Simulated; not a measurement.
The dubnium ion Db+, configuration [Rn] 5f14 6d2 7s2 (the NIST ground configuration). Method: Dirac Kohn-Sham, PBE, spin-unpolarised, spherical densities, point nucleus; open shells fill j = l - 1/2 first; computed with a radial shooting solver on a logarithmic mesh with Libxc functionals.

Unscreened Slater integrals over Kohn-Sham orbitals (eV). Large and small components are both included. Empty in this configuration: 6d5/2.

integral,value
"F0(6d3/2,6d3/2)",11.129
"F2(6d3/2,6d3/2)",5.7786
"F0(6d3/2,7s1/2)",9.3452
"G2(6d3/2,7s1/2)",3.5196
"F0(6d3/2,5f7/2)",14.110
"F2(6d3/2,5f7/2)",4.1415
"G3(6d3/2,5f7/2)",1.5191
"G5(6d3/2,5f7/2)",1.1640
"F0(6d3/2,5f5/2)",14.157
"F2(6d3/2,5f5/2)",4.0277
"G1(6d3/2,5f5/2)",1.7541
"G3(6d3/2,5f5/2)",1.4051
"F0(6d3/2,6d5/2)",10.718
"F2(6d3/2,6d5/2)",5.5363
"G2(6d3/2,6d5/2)",5.5145
"G4(6d3/2,6d5/2)",3.6217
"F0(7s1/2,7s1/2)",8.4201
"F0(7s1/2,5f7/2)",10.706
"G3(7s1/2,5f7/2)",0.50833
"F0(7s1/2,5f5/2)",10.730
"G3(7s1/2,5f5/2)",0.48297
"F0(7s1/2,6d5/2)",9.1289
"G2(7s1/2,6d5/2)",3.7939
"F0(5f7/2,5f7/2)",27.028
"F2(5f7/2,5f7/2)",13.509
"F4(5f7/2,5f7/2)",8.8817
"F6(5f7/2,5f7/2)",6.5485
"F0(5f7/2,5f5/2)",27.410
"F2(5f7/2,5f5/2)",13.706
"F4(5f7/2,5f5/2)",9.0158
"G2(5f7/2,5f5/2)",13.675
"G4(5f7/2,5f5/2)",8.9993
"G6(5f7/2,5f5/2)",6.6383
"F0(5f7/2,6d5/2)",13.239
"F2(5f7/2,6d5/2)",3.6026
"F4(5f7/2,6d5/2)",1.7544
"G1(5f7/2,6d5/2)",1.5189
"G3(5f7/2,6d5/2)",1.2209
"G5(5f7/2,6d5/2)",0.94262
"F0(5f5/2,5f5/2)",27.809
"F2(5f5/2,5f5/2)",13.924
"F4(5f5/2,5f5/2)",9.1681
"F0(5f5/2,6d5/2)",13.278
"F2(5f5/2,6d5/2)",3.4968
"F4(5f5/2,6d5/2)",1.6748
"G1(5f5/2,6d5/2)",1.3663
"G3(5f5/2,6d5/2)",1.1249
"G5(5f5/2,6d5/2)",0.87546
"F0(6d5/2,6d5/2)",10.352
"F2(6d5/2,6d5/2)",5.3578
"F4(6d5/2,6d5/2)",3.5130

Time and hardware: the calculation behind this needed 0.23 s on one thread (processor not recorded).
